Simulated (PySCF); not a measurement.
CF₃, charge +1, singlet, geometry from GFN2-xTB (a state made from the parent by changing its charge), atoms displaced at random by about 0.03 Å a coordinate; B3LYP/6-31G, gradient (PySCF).

The PySCF input:
```python
from pyscf import gto, scf, dft

mol = gto.Mole()
mol.atom = '''
    F    -0.612311    1.089806    0.040133
    C     0.005555    0.005324   -0.048213
    F    -0.598839   -1.033480   -0.032733
    F     1.249993   -0.026133   -0.000908
'''
mol.basis = '6-31g'
mol.charge = 1
mol.spin = 0
mol.verbose = 4
mol.build()

mf = dft.RKS(mol)
mf.xc = 'b3lyp'
mf.grids.level = 0
mf.kernel()
g = mf.nuc_grad_method()
g.grid_response = True
grad = g.kernel()
```

What the program printed (banner, timings and long lists left out):

```
PySCF version 2.14.0

[INPUT] verbose = 4
[INPUT] num. atoms = 4
[INPUT] num. electrons = 32
[INPUT] charge = 1
[INPUT] spin (= nelec alpha-beta = 2S) = 0
[INPUT] symmetry False subgroup None
[INPUT] Mole.unit = angstrom
[INPUT] Symbol           X                Y                Z      unit          X                Y                Z       unit  Magmom
[INPUT]  1 F     -0.612311000000   1.089806000000   0.040133000000 AA   -1.157100093059   2.059434868908   0.075840378557 Bohr   0.0
[INPUT]  2 C      0.005555000000   0.005324000000  -0.048213000000 AA    0.010497428622   0.010060901887  -0.091109365644 Bohr   0.0
[INPUT]  3 F     -0.598839000000  -1.033480000000  -0.032733000000 AA   -1.131641702708  -1.952994155216  -0.061856405235 Bohr   0.0
[INPUT]  4 F      1.249993000000  -0.026133000000  -0.000908000000 AA    2.362144427623  -0.049384212813  -0.001715871321 Bohr   0.0

nuclear repulsion = 129.821209065608
number of shells = 20
number of NR pGTOs = 88
number of NR cGTOs = 36
basis = 6-31g
ecp = {}

******** <class 'pyscf.dft.rks.RKS'> ********
method = RKS
initial guess = minao
damping factor = 0
level_shift factor = 0
DIIS = <class 'pyscf.scf.diis.CDIIS'>
diis_start_cycle = 1
diis_space = 8
diis_damp = 0
SCF conv_tol = 1e-09
SCF conv_tol_grad = None
SCF max_cycles = 50
direct_scf = True
direct_scf_tol = 1e-13
XC library pyscf.dft.libxc version 7.1.2
    S. Lehtola, C. Steigemann, M. J. T. Oliveira, and M. A. L. Marques,  SoftwareX 7, 1–5 (2018)
XC functionals = b3lyp
    P. J. Stephens, F. J. Devlin, C. F. Chabalowski, and M. J. Frisch,  J. Phys. Chem. 98, 11623 (1994)
radial grids:
    Treutler-Ahlrichs [JCP 102, 346 (1995); DOI:10.1063/1.469408] (M4) radial grids

becke partition: Becke, JCP 88, 2547 (1988); DOI:10.1063/1.454033
pruning grids: <function nwchem_prune>
grids dens level: 0
symmetrized grids: False
atomic radii adjust function: <function treutler_atomic_radii_adjust>
small_rho_cutoff = 0
Set gradient conv threshold to 3.16228e-05
Initial guess from minao.
tot grids = 4344
init E= -338.490039105551
  HOMO = -0.483967014827173  LUMO = -0.0317315399752407  gap/eV = 12.30595
cycle= 1 E= -336.886063897151  delta_E=  1.6  |g|= 0.89  |ddm|= 2.13
  HOMO = -0.756494740668338  LUMO = -0.536890600205092  gap/eV = 5.97573
cycle= 2 E= -336.64041922897  delta_E= 0.246  |g|= 1.56  |ddm|= 1.75
  HOMO = -0.817354992531644  LUMO = -0.460797950807828  gap/eV = 9.70241
cycle= 3 E= -337.08414548488  delta_E= -0.444  |g|= 0.0898  |ddm|= 0.984
  HOMO = -0.798476209637276  LUMO = -0.436318939209221  gap/eV = 9.85480
cycle= 4 E= -337.085261303621  delta_E= -0.00112  |g|= 0.0541  |ddm|= 0.0876
  HOMO = -0.798901120657759  LUMO = -0.43375368072386  gap/eV = 9.93617
cycle= 5 E= -337.085713200335  delta_E= -0.000452  |g|= 0.0117  |ddm|= 0.0361
  HOMO = -0.79963412826215  LUMO = -0.434119311308587  gap/eV = 9.94616
cycle= 6 E= -337.08573431533  delta_E= -2.11e-05  |g|= 0.000444  |ddm|= 0.00695
  HOMO = -0.799655966763532  LUMO = -0.4340844719924  gap/eV = 9.94771
cycle= 7 E= -337.085734340256  delta_E= -2.49e-08  |g|= 0.00031  |ddm|= 0.000451
  HOMO = -0.799656888166883  LUMO = -0.434083219215933  gap/eV = 9.94777
cycle= 8 E= -337.08573435563  delta_E= -1.54e-08  |g|= 5.01e-05  |ddm|= 0.000199
  HOMO = -0.799656235867935  LUMO = -0.434082970342945  gap/eV = 9.94776
cycle= 9 E= -337.085734356074  delta_E= -4.45e-10  |g|= 2.84e-06  |ddm|= 3.62e-05
  HOMO = -0.799656499776225  LUMO = -0.434082349872091  gap/eV = 9.94778
Extra cycle  E= -337.085734356071  delta_E= 2.96e-12  |g|= 4.8e-06  |ddm|= 5.15e-06
converged SCF energy = -337.085734356071

******** <class 'pyscf.grad.rks.Gradients'> for <class 'pyscf.dft.rks.RKS'> ********
unit = Eh/Bohr
grid_response = True
--------------- RKS gradients ---------------
         x                y                z
0 F     0.0158727146    -0.0400772450     0.0033139981
1 C    -0.0227259436    -0.0563134250    -0.0144213390
2 F     0.0658420759     0.1032475660     0.0060070286
3 F    -0.0589888469    -0.0068568960     0.0051003123
----------------------------------------------
```
